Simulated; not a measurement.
Reactions of C$_{2}$H$_{3}$F$_{3}$GeO$_{2}$, SMILES `CC(=O)[O][Ge]([F])([F])[F]`.

Program: an electronic-structure code. Geometries: PBE0-D4/def2-TZVP. ΔE: electronic, gas phase. CCSD(T)/CBS adds triple-zeta CCSD(T) − MP2 to the extrapolated MP2 energy (def2 sets, frozen cores). This one scheme is used for every species. DFT in def2-TZVPP. B3LYP here is the variant with VWN-RPA as its local correlation; programs differ in this. For Ge outer-core shells are correlated without core-valence functions, which leaves a few kJ/mol of doubt a bond. Scalar relativity is left out up to krypton. One conformer a species, not always the lowest. Close contacts that the SMILES don't draw, and that count in the energies: Ge···O 2.15 Å in `CC(=O)[O][Ge]([F])([F])[F]`.

```json
{"reaction": "`CC(=O)[O][Ge]([F])([F])[F]` + `C1CCCCC1` → `[F][GeH]([F])[F]` + `CC(=O)OC1CCCCC1`", "CCSD(T)/CBS(def2) (kJ/mol)": "81"}
{"reaction": "`CC(=O)[O][Ge]([F])([F])[F]` + `CC(=O)F` → `[F][Ge]([F])([F])[F]` + `CC(=O)OC(C)=O`", "CCSD(T)/CBS(def2) (kJ/mol)": "11"}
{"reaction": "`CC(=O)[O][Ge]([F])([F])[F]` + CH₃OH → `COC(C)=O` + `[OH][Ge]([F])([F])[F]`", "CCSD(T)/CBS(def2) (kJ/mol)": "-22"}
{"reaction": "`CC(=O)[O][Ge]([F])([F])[F]` + `N=C=O` → `O=C=[N][Ge]([F])([F])[F]` + `CC(=O)O`", "CCSD(T)/CBS(def2) (kJ/mol)": "-10"}
{"reaction": "`CC(=O)[O][Ge]([F])([F])[F]` + `[SiH3][GeH3]` → `[F][Ge]([F])([F])[GeH3]` + `CC(=O)O[SiH3]`", "CCSD(T)/CBS(def2) (kJ/mol)": "-76"}
{"reaction": "`CC(=O)[O][Ge]([F])([F])[F]` + `CBC` → `[CH3][Ge]([F])([F])[F]` + `CBOC(C)=O`", "CCSD(T)/CBS(def2) (kJ/mol)": "?"}
{"reaction": "`CC(=O)[O][Ge]([F])([F])[F]` + `N[SiH2]F` → `[NH2][Ge]([F])([F])[F]` + `CC(=O)O[SiH2]F`", "CCSD(T)/CBS(def2) (kJ/mol)": "-24"}
{"reaction": "`CC(=O)[O][Ge]([F])([F])[F]` + NH₃ → `[NH2][Ge]([F])([F])[F]` + `CC(=O)O`", "CCSD(T)/CBS(def2) (kJ/mol)": "?"}
{"reaction": "`CC(=O)[O][Ge]([F])([F])[F]` + H₂O → `[OH][Ge]([F])([F])[F]` + `CC(=O)O`", "CCSD(T)/CBS(def2) (kJ/mol)": "?"}
```

(1) Fill in the missing values. (Estimate.)

Largest T1 diagnostic: 0.018, for `N=C=O`.

## Answers

(1) Computed: `CC(=O)[O][Ge]([F])([F])[F]` + `CBC` → `[CH3][Ge]([F])([F])[F]` + `CBOC(C)=O`: -98.9 kJ/mol; `CC(=O)[O][Ge]([F])([F])[F]` + NH₃ → `[NH2][Ge]([F])([F])[F]` + `CC(=O)O`: +3.4 kJ/mol; `CC(=O)[O][Ge]([F])([F])[F]` + H₂O → `[OH][Ge]([F])([F])[F]` + `CC(=O)O`: -4.6 kJ/mol.

Wall-clock times of runs on species here (3 to 24 atoms): PBE0-D4/def2-TZVPP single point (24 runs), 0.2 to 17 s each on 2 to 4 threads, plus one NVIDIA H100 GPU for 4 of the runs; CCSD(T)/def2-TZVPP single point (24 runs), 0.3 s to 7.8 min each on 2 to 4 threads, plus one NVIDIA H100 GPU for 5 of the runs; PBE0-D4/def2-TZVP relaxation (24 runs), 0.8 to 63 s each on 2 to 4 threads, plus one NVIDIA H100 GPU for 4 of the runs; PBE0-D4/def2-TZVP vibrational analysis (22 runs), 0.8 s to 4.9 min each on 2 to 4 threads, plus one NVIDIA H100 GPU for 2 of the runs. They ran on various AMD EPYC, Arm Neoverse and Intel Xeon processors (where recorded). Some hosts and some GPUs were shared with other jobs. The program was a development build.
